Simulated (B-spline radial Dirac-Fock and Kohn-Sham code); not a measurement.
# How the binding energies of Cf⁵⁴⁺ add up

System: Cf⁵⁴⁺, configuration [Kr] 4d8; nuclear rms radius 5.8435 fm (A = 251).

Method: Dirac-Fock (average of configuration) total-energy differences with a finite nucleus, the Breit interaction including its frequency dependence, and self-energy and vacuum-polarisation corrections. Computed with an atomic code on a B-spline grid. Electron correlation is not included. Energies are counted from the vacuum level. Subshells whose hole state is unreliable or did not converge are left out.

All terms are in eV, carry their sign (relaxation lowers the binding energy) and add up to the binding energy; ⟨r⟩ is the mean radius of the orbital in the initial state.

```
subshell  −ε (Koopmans)  relaxation    Breit      QED  binding energy  ⟨r⟩ (bohr)
      1s       138792.9      -76.15  -601.90  -321.72        137793.1       0.012
      2s        29039.7      -32.53   -78.98   -55.59         28872.6       0.051
   2p1/2        28136.5      -38.66  -129.58    -6.22         27962.1       0.041
   2p3/2        22864.0      -31.48   -66.41    -7.70         22758.4       0.052
      3s         9592.5       -9.60   -17.30   -13.31          9552.3       0.132
   3p1/2         9186.8      -10.87   -28.05    -1.93          9145.9       0.124
   3p3/2         7913.9       -8.54   -13.95    -2.22          7889.2       0.143
      4s         4308.1       -1.67    -5.47    -4.22          4296.7       0.271
   4p1/2         4119.1       -1.84    -8.65    -0.58          4108.0       0.266
   4p3/2         3710.6       -1.42    -4.18    -0.72          3704.3       0.295
      4d         3379.1       -1.55    -2.84     0.13          3374.8       0.291
```

For the deepest level, K (1s), the Breit terms make up -0.437 % of the binding energy, QED -0.233 % and orbital relaxation -0.055 %.

Going to the tabulated ground configuration of the next ion removes an electron from N4,5 (4d), computed at 3374.8 eV. NIST lists 3340 ± 5 eV as the ionisation energy of this species (theoretical), -34.79 eV from the computed value. Where a p, d or f shell is open in either ion the computed value averages over both j values and all terms, while the table refers to the lowest levels; that difference holds spin-orbit splitting (largest in heavy or highly charged ions), term energies where several electrons share open shells, and correlation, and it can reach 10 % or more.
